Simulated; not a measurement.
C16H8CaN8⁻, that is Ca tetraazaporphyrin with one electron more. The state is a doublet with charge -1. Geometry PBE-D4/def2-SVP, that of the neutral singlet; atoms count from 1.

```
atom    x (Å)    y (Å)    z (Å)
  C1  -0.1139   4.1935  -0.3803
  C2  -1.1734   3.8675  -1.1868
  C3  -1.4542   2.4450  -0.9638
  N4  -2.3362   1.7528  -1.6987
  C5  -2.4490   0.4171  -1.6886
  C6  -3.2309  -0.3243  -2.6840
  C7  -2.9839  -1.6557  -2.4706
  C8  -2.0489  -1.7382  -1.3431
  N9  -1.4749  -2.8858  -0.9553
 C10  -0.4491  -2.9683  -0.0962
 C11   0.3243  -4.1984   0.1058
 C12   1.3840  -3.8724   0.9121
 C13   1.2663  -2.4407   1.2091
 N14   2.2170  -1.7501   1.8541
 C15   2.2597  -0.4127   1.9356
 C16   3.4370   0.3195   2.4152
 C17   3.1897   1.6509   2.2020
 C18   1.8595   1.7426   1.5902
 N19   1.3557   2.8886   1.1108
 C20   0.2611   2.9727   0.3416
 N21  -0.6057   1.9593   0.0038
 N22   1.3119   0.4839   1.4998
 N23   0.1198  -1.9480   0.6301
 N24  -1.7975  -0.4726  -0.8663
 H25   0.4227   5.1453  -0.2940
 H26  -1.7063   4.4903  -1.9145
 H27  -3.8376   0.1505  -3.4637
 H28  -3.3410  -2.5248  -3.0349
 H29   0.0851  -5.1572  -0.3684
 H30   2.2144  -4.5021   1.2516
 H31   4.3393  -0.1622   2.8092
 H32   3.8424   2.5131   2.3807
Ca33  -0.8872   0.0208   1.1575
```

Single mean-field runs in def2-TZVP are fitted with def2-universal-jkfit.

Problem. Estimate the Mulliken populations of the heavy atoms from the PBE0/def2-TZVP orbitals of the program.

Solution. 
```csv
atom,charge (e),spin (α − β)
C1,-0.22,0.11
C2,-0.20,-0.05
C3,0.22,0.14
N4,-0.24,-0.08
C5,0.22,0.14
C6,-0.20,-0.05
C7,-0.22,0.11
C8,0.24,-0.03
N9,-0.29,0.20
C10,0.24,-0.03
C11,-0.22,0.11
C12,-0.20,-0.05
C13,0.22,0.14
N14,-0.24,-0.08
C15,0.22,0.14
C16,-0.20,-0.05
C17,-0.22,0.11
C18,0.24,-0.03
N19,-0.29,0.20
C20,0.24,-0.03
N21,-0.50,0.02
N22,-0.50,0.02
N23,-0.50,0.02
N24,-0.50,0.02
Ca33,1.31,0.00
```
Mulliken values depend strongly on the basis.

Problem. Where does the spin sit?

Solution. Summed by element: C 0.70, N 0.32, H -0.02, Ca 0.00, of 1 unpaired in all. Largest on single atoms: N19 0.20, N9 0.20, C3 0.14.

Problem. And the Mayer bond orders between heavy atoms (over 0.3)?

Solution. C1–C2 1.60 (1.37 Å); C1–C20 1.15 (1.47 Å); C2–C3 1.16 (1.47 Å); C3–N4 1.46 (1.34 Å); C3–N21 1.17 (1.38 Å); N4–C5 1.46 (1.34 Å); C5–C6 1.16 (1.47 Å); C5–N24 1.17 (1.38 Å); C6–C7 1.60 (1.37 Å); C7–C8 1.15 (1.47 Å); C8–N9 1.44 (1.34 Å); C8–N24 1.25 (1.38 Å); N9–C10 1.44 (1.34 Å); C10–C11 1.15 (1.47 Å); C10–N23 1.25 (1.38 Å); C11–C12 1.60 (1.37 Å); C12–C13 1.16 (1.47 Å); C13–N14 1.46 (1.34 Å); C13–N23 1.17 (1.38 Å); N14–C15 1.46 (1.34 Å); C15–C16 1.16 (1.47 Å); C15–N22 1.17 (1.38 Å); C16–C17 1.60 (1.37 Å); C17–C18 1.15 (1.47 Å); C18–N19 1.44 (1.34 Å); C18–N22 1.25 (1.38 Å); N19–C20 1.44 (1.34 Å); C20–N21 1.25 (1.38 Å).
